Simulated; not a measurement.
A nudged elastic band was laid between two geometries of C2H7AlFO (12 atoms, charge 0, multiplicity 2).

All numbers below come from an electronic-structure code, UKS PBE0-D4/def2-SVP.

* movable images: 9
* climbing image: yes
* spring: 5.0 eV/Å²
* optimiser: quadratic models (default)
* start path: straight line
* force threshold: 0.05 eV/Å
* iteration limit: 60
* end points: relaxed

First end point:

```xyz
12
Properties=species:S:1:pos:R:3
Al -0.275 0.294 0.429
H -0.310 1.875 0.354
C 1.700 0.111 -0.830
H 1.518 -0.964 -0.961
H 1.386 0.741 -1.671
C 2.804 0.559 0.051
H 3.775 0.406 -0.464
H 2.732 1.631 0.286
H 2.832 -0.013 0.989
O -1.375 -0.590 -0.530
H -1.612 -1.509 -0.395
F 0.354 -0.440 1.802
```

Last end point:

```xyz
12
Properties=species:S:1:pos:R:3
Al -0.252 0.199 -0.235
H 0.365 0.979 2.146
C 1.591 0.001 -0.930
H 1.824 -1.076 -0.836
H 1.555 0.207 -2.015
C 2.663 0.853 -0.258
H 3.667 0.681 -0.680
H 2.454 1.932 -0.361
H 2.733 0.639 0.822
O -1.254 -1.196 -0.345
H -2.194 -1.194 -0.156
F 0.374 0.076 1.908
```

Task: What changes between the two ends?

Result: Bonds broken: Al1–H2, Al1–F12. Bonds formed: H2–F12. C2H7AlFO becomes C2H6AlO + FH.

Task: What energy profile does the band end with?

Result: It converged. The highest image is number 8 of 0 to 10, 35.9 kcal/mol above the first end and 4.3 kcal/mol above the last; the last end lies 31.6 kcal/mol above the first. Another band between the same ends (9 images) ends at a top of the same energy, where a vibrational analysis finds 1 clearly imaginary mode.

```csv
image,path coordinate (Å),energy (kcal/mol),Al1–H2 (Å),Al1–F12 (Å),H2–F12 (Å)
0,0.00,0.0,1.58,1.68,2.81
1,0.42,0.1,1.58,1.68,2.81
2,0.85,0.2,1.58,1.68,2.81
3,1.27,1.1,1.58,1.68,2.78
4,1.70,5.1,1.60,1.67,2.60
5,2.12,15.9,1.83,1.68,2.33
6,2.55,18.6,2.04,1.69,2.00
7,2.98,24.8,1.93,1.75,1.56
8,3.41,35.9,1.91,1.94,1.10
9,3.96,32.0,2.36,2.18,0.94
10,4.50,31.6,2.58,2.24,0.93
```

Task: What is the geometry of the highest image?

Result: 
```xyz
12
Properties=species:S:1:pos:R:3
Al -0.059 0.025 0.044
H -0.210 1.057 1.640
C 1.663 -0.022 -0.879
H 1.948 -1.090 -0.930
H 1.491 0.283 -1.927
C 2.774 0.810 -0.243
H 3.732 0.705 -0.779
H 2.525 1.883 -0.234
H 2.956 0.518 0.804
O -1.304 -1.060 -0.383
H -2.187 -1.095 -0.016
F 0.201 0.087 1.963
```

The band took 21 iterations and about 23 core-minutes.

The run took 6.1 min on 4 threads of Arm Neoverse V2, on a shared host, peak memory 0.33 GiB.
